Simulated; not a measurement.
# Telling isomers of GeH6PSi+ apart by their spectra

These gas-phase data were calculated for one isomer of GeH6PSi+ at PBE-D3(BJ)/def2-SVP (harmonic, unscaled wavenumbers; equilibrium rotational constants with average atomic masses):

| Property | Result |
| --- | --- |
| rotational constants | 10.17, 1.209, 1.117 GHz |
| all wavenumbers above 1500 cm⁻¹ | 2414, 2385, 2240, 2238, 2200, 1883 |

Candidates:

(1) `[SiH3][Ge][PH3+]`, a singlet
(2) `[SiH3][PH2+][GeH]`, a singlet

Problem. Which structure fits?

Solution. Candidate (2). 2 modes lie between 2250 and 2520 cm⁻¹, one for each P–H bond, while (1) has 3.

The same quantities for all candidates:

```tsv
	rotational constants (GHz)	wavenumbers above 1500 cm⁻¹	E above the lowest, PBE-D3(BJ)/def2-SVP (kcal/mol)
(1)	4.002, 2.42, 1.559	2424, 2416, 2381, 2214, 2160, 2106	4.2
(2)	10.17, 1.209, 1.117	2414, 2385, 2240, 2238, 2200, 1883	0.0
```

Harmonic stretches to hydrogen usually lie a few per cent above observed fundamentals. Each candidate is one conformer. Programs: an electronic-structure code.

Run times: 5 timed runs behind this (inputs of 9 atoms) took 9.9 to 55 s of wall time each (median 26 s), on 2 threads of Arm Neoverse V1. Launch command: `dft run input.yaml --threads 2 --pin off --max-ram 4350MiB --events-out events.jsonl --progress --plain --runs-dir runs`. The hosts were shared, and the program was a development build.
